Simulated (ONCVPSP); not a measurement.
# copper: ONCV pseudisation with PBE, scalar-relativistic reference atom.

The input file (ONCVPSP 4.0.1):

```
# ATOM AND REFERENCE CONFIGURATION
# atsym  z   nc   nv     iexc    psfile
  Cu 29.00    3    5        4      upf
#
#   n    l    f
    1    0    2.00
    2    0    2.00
    2    1    6.00
    3    0    2.00
    3    1    6.00
    3    2   10.00
    4    0    0.50
    4    1    0.50
#
# PSEUDOPOTENTIAL AND OPTIMIZATION
# lmax
    2
#
#   l,   rc,      ep,       ncon, nbas, qcut
    0    1.30    0.00    4    8    8.60
    1    1.50    0.00    4    8    9.70
    2    0.90    0.00    3    7   14.60
#
# LOCAL POTENTIAL
# lloc, lpopt,  rc(5),   dvloc0
    2    5    0.90    0.00
#
# VANDERBILT-KLEINMAN-BYLANDER PROJECTORs
# l, nproj, debl
    0    2    2.20
    1    2    4.00
    2    0    2.20
#
# MODEL CORE CHARGE
# icmod, fcfact, rcfact
    3    4.25    1.75
#
# LOG DERIVATIVE ANALYSIS
# epsh1, epsh2, depsh
   -6.00    5.00    0.04
#
# OUTPUT GRID
# rlmax, drl
    6.00    0.01
#
# TEST CONFIGURATIONS
# ncnf
    4
# nvcnf
#   n    l    f
    5
    3    0    2.00
    3    1    6.00
    3    2   10.00
    4    0    1.00
    4    1    0.00
#
    5
    3    0    2.00
    3    1    6.00
    3    2   10.00
    4    0    0.00
    4    1    0.00
#
    5
    3    0    2.00
    3    1    6.00
    3    2    9.00
    4    0    0.00
    4    1    0.00
#
    5
    3    0    2.00
    3    1    6.00
    3    2    9.00
    4    0    1.00
    4    1    0.00
#
```

Command:

```bash
oncvpsp.x < Cu.dat > Cu.out
```

Output (shortened: citation, most of the input echo, consistency checks and plot data are left out):

```
ONCVPSP  (Optimized Norm-Conservinng Vanderbilt PSeudopotential)
scalar-relativistic version 4.0.1

#   n    l    f        energy (Ha)
    1    0    2.00    -3.2531653E+02
    2    0    2.00    -3.9084380E+01
    2    1    6.00    -3.3737658E+01
    3    0    2.00    -4.2573495E+00
    3    1    6.00    -2.6936304E+00
    3    2   10.00    -2.2711119E-01
    4    0    0.50    -1.9908346E-01
    4    1    0.50    -4.6691018E-02

Reference configufation results
  iterations    34
  all-electron total energy (Ha)   -1.65477534D+03

Begin loop to  construct optimized pseudo wave functions
and semi-local pseudopoentials for all angular momenta

Calculating optimized projector #   1

 for l=   0

    Fraction of norm inside rc  0.968855
    Optimizing pswf for qcut=   8.60 a_B^-1,  ecut=  37.00 Ha
    Residual kinetic energy error=  7.09D-06 Ha

    Energy error per electron        Cutoff
         Ha          eV             Ha
         0.01000     0.27211       12.48
         0.00100     0.02721       16.37
         0.00010     0.00272       28.98
         0.00001     0.00027       35.74

Calculating optimized projector #   2

 for l=   0

    Fraction of norm inside rc  0.044648
    Optimizing pswf for qcut=   8.60 a_B^-1,  ecut=  37.00 Ha
    Residual kinetic energy error=  1.05D-05 Ha

    Energy error per electron        Cutoff
         Ha          eV             Ha
         0.01000     0.27211        8.72
         0.00100     0.02721       12.98
         0.00010     0.00272       29.00
         0.00001     0.00027       37.65

Calculating optimized projector #   1

 for l=   1

    Fraction of norm inside rc  0.976080
    Optimizing pswf for qcut=   9.70 a_B^-1,  ecut=  47.09 Ha
    Residual kinetic energy error=  1.06D-06 Ha

    Energy error per electron        Cutoff
         Ha          eV             Ha
         0.01000     0.27211       28.31
         0.00100     0.02721       34.44
         0.00010     0.00272       39.38
         0.00001     0.00027       43.23

Calculating optimized projector #   2

 for l=   1

    Fraction of norm inside rc  0.016413
    Optimizing pswf for qcut=   9.70 a_B^-1,  ecut=  47.09 Ha
    Residual kinetic energy error=  1.42D-07 Ha

    Energy error per electron        Cutoff
         Ha          eV             Ha
         0.01000     0.27211       15.90
         0.00100     0.02721       25.19
         0.00010     0.00272       32.74
         0.00001     0.00027       38.68

Calculating optimized projector #   1

 for l=   2

    Fraction of norm inside rc  0.529423
    Optimizing pswf for qcut=  14.61 a_B^-1,  ecut= 106.66 Ha
    Residual kinetic energy error=  8.30D-05 Ha

    Energy error per electron        Cutoff
         Ha          eV             Ha
         0.01000     0.27211       78.56
         0.00100     0.02721       92.84
         0.00010     0.00272      105.22
         0.00001     0.00027      339.02

Construct Vanderbilt / Kleinmman-Bylander projectors

B matrix Hermiticity error, ll=   0
   1   2    4.3142E-04

  Orthonormal projector coefficients  2.5635E+01  6.4934E+00

B matrix Hermiticity error, ll=   1
   1   2    1.3400E-04

  Orthonormal projector coefficients  1.5205E+01 -2.9881E+00

Model core correction analysis
  based on d2Exc/dn_idn_j

d2excae - all-electron derivatives

   -4.332535D-02   -4.008538D-02   -2.768144D-02   -1.668221D-03
   -4.437842D-04
   -4.008556D-02   -3.842797D-02   -2.736275D-02   -2.034792D-03
   -5.136921D-04
   -2.768180D-02   -2.736296D-02   -2.484689D-02   -7.699835D-03
   -2.757459D-03
   -1.668016D-03   -2.034318D-03   -7.698213D-03   -3.598206D-02
   -2.465688D-02
   -4.437766D-04   -5.136381D-04   -2.755094D-03   -2.464377D-02
   -3.385645D-02

d2excps - pseudofunction derivatives with no core correction

   -5.624176D-02   -3.939301D-02   -2.990938D-02   -2.526931D-03
   -4.935875D-04
   -3.939454D-02   -3.836990D-02   -2.982733D-02   -1.956238D-03
   -5.089291D-04
   -2.991055D-02   -2.982750D-02   -2.652746D-02   -7.757687D-03
   -2.796981D-03
   -2.527101D-03   -1.955756D-03   -7.756066D-03   -3.602418D-02
   -2.465743D-02
   -4.936082D-04   -5.088740D-04   -2.794617D-03   -2.464431D-02
   -3.385758D-02

rms 2nd derivative error    2.787126E-03

rmatch, rhocmatch    0.3500   79.2701

Teter function model core charge with specified parameters

d2excps - pseudofunction derivatives with core correction

   -3.555630D-02   -3.335881D-02   -2.564583D-02   -1.438167D-03
   -3.819617D-04
   -3.335868D-02   -3.507625D-02   -2.701385D-02   -1.656839D-03
   -4.482986D-04
   -2.564589D-02   -2.701402D-02   -2.402120D-02   -7.554813D-03
   -2.746600D-03
   -1.437942D-03   -1.656351D-03   -7.553189D-03   -3.596661D-02
   -2.465192D-02
   -3.819479D-04   -4.482421D-04   -2.744234D-03   -2.463880D-02
   -3.385648D-02

rms 2nd derivative error    2.621100E-03

Pseudoatom total energy -196.366763

Diagnostic tests using Vanderbilt-Kleinman-Bylander pseudopotentials
  1 or more projectors used as specified by nproj input data

   l    rcore       rmatch      e in        delta e   norm test  slope test

   0   1.3049077   1.3445275  -4.2573495   0.0000072   1.0002191   1.0001937
   0   1.3049077   1.3445275  -0.1990835   0.0000040   1.0000372   1.0000295

   1   1.5063689   1.5521055  -2.6936304  -0.0000020   1.0002236   1.0002118
   1   1.5063689   1.5521055  -0.0466910   0.0000014   1.0000358   1.0000318

   2   0.9005441   0.9278866  -0.2271112  -0.0000460   0.9999798   0.9998819

 Testing for bound ghosts
   n   l    E NL Schr. Eq   E Basis Diag.   E Cutoff

   1   0       -4.257342       -4.257253    155.37
   2   0       -0.199079       -0.065564    155.37

   2   1       -2.693632       -2.693473    134.36
   3   1       -0.046690        0.125695    134.36

 Testing for highly-localized positive-energy ghosts
       l    <radius>/rc     E Basis Diag.   E Cutoff

       0        0.936945       13.469495    155.37  WARNING - GHOST(+)

Test configuration 0

   n   l     f        eae           eps        diff
   1   0  2.0000 -325.31653246
   2   0  2.0000  -39.08438029
   2   1  6.0000  -33.73765802
   3   0  2.0000   -4.25734952   -4.25734232    7.20D-06
   3   1  6.0000   -2.69363044   -2.69363243   -1.99D-06
   3   2 10.0000   -0.22711119   -0.22715722   -4.60D-05
   4   0  0.5000   -0.19908346   -0.19907946    4.01D-06
   4   1  0.5000   -0.04669102   -0.04668960    1.42D-06

    Total energies and differences
      AE_ref= -1.65477534D+03  AE_tst= -1.65477534D+03  dif=  0.00D+00
      PS_ref= -1.96366763D+02  PS_tst= -1.96366763D+02  dif=  7.36D-12
      PSP excitation error= -7.36D-12

Test configuration 1

psatom: WARNING lschvkbb convergence error n,l,iter=   3   2  44
ea(ii),et,emin,emax -1.846175E-01 -2.030793E-01 -2.030793E-01 -2.030793E-01
run_config: WARNING for fully non-local PS atom, stg. 1
 WARNING no output for configuration 2

Test configuration 2

   n   l     f        eae           eps        diff
   1   0  2.0000 -325.59186900
   2   0  2.0000  -39.35290449
   2   1  6.0000  -34.00678728
   3   0  2.0000   -4.53200588   -4.53146822    5.38D-04
   3   1  6.0000   -2.96913099   -2.96912442    6.57D-06
   3   2 10.0000   -0.50194273   -0.50194603   -3.29D-06

    Total energies and differences
      AE_ref= -1.65477534D+03  AE_tst= -1.65454971D+03  dif=  2.26D-01
      PS_ref= -1.96366763D+02  PS_tst= -1.96141147D+02  dif=  2.26D-01
      PSP excitation error=  1.61D-05

Test configuration 3

psatom: WARNING lschvkbb convergence error n,l,iter=   3   1   4
ea(ii),et,emin,emax -5.115084E-02 -5.626592E-02 -5.626592E-02 -5.626592E-02
run_config: WARNING for fully non-local PS atom, stg. 1
 WARNING no output for configuration 4

Test configuration 4

   n   l     f        eae           eps        diff
   1   0  2.0000 -325.81263456
   2   0  2.0000  -39.59730067
   2   1  6.0000  -34.24885343
   3   0  2.0000   -4.75494132   -4.75691665   -1.98D-03
   3   1  6.0000   -3.18662909   -3.18709187   -4.63D-04
   3   2  9.0000   -0.69298089   -0.69363982   -6.59D-04
   4   0  1.0000   -0.49961358   -0.49965002   -3.64D-05

    Total energies and differences
      AE_ref= -1.65477534D+03  AE_tst= -1.65442365D+03  dif=  3.52D-01
      PS_ref= -1.96366763D+02  PS_tst= -1.96014776D+02  dif=  3.52D-01
      PSP excitation error= -2.97D-04
```

The run took about 3.7 s on one core of a shared server CPU.
